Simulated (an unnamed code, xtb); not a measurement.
One start relaxed at several levels (xtb for GFN2-xTB, else the unnamed code in def2-TZVP; the unnamed code runs restricted): B3H3O3 (intended: SMILES B1OBOBO1), flat 2D drawing with 0.05 A of noise.

```xyz
9

B     -0.0784     1.1417    -0.9747
O      1.1486     0.3009    -0.8333
B      1.3445    -0.7559     0.2078
O      0.0681    -1.1142     1.0306
B     -1.2064    -0.2748     0.8504
O     -1.2281     0.8059    -0.2406
H     -0.0894     1.9322    -1.8184
H      2.1405    -1.4105     0.3128
H     -2.0994    -0.6254     1.4655
```
Charge 0, spin multiplicity 1.

Bonds are judged by distance (1.2 times the sum of covalent radii, 1.32 for bridging hydrogen, 1.5 where pieces are held stiffly; atoms across a flat four-ring of two O, N, S or halogen bridges, and doubly bridged s-block atoms, are not joined).

| level | first stationary point | lowering from it (kcal/mol) | final structure | point group | B–O bonds (Å) | B–H bonds (Å) | lowest mode (cm⁻¹) | rough cost (core-s, shared machine) |
|---|---|---|---|---|---|---|---|---|
| GFN2-xTB | minimum | 0.0 | same bonds | D3h | 1.360 | 1.170 | 224 | - |
| B3LYP (VWN5)-D3(BJ) | minimum | 0.0 | same bonds | D3h | 1.376 | 1.186 | 214 | 200 |
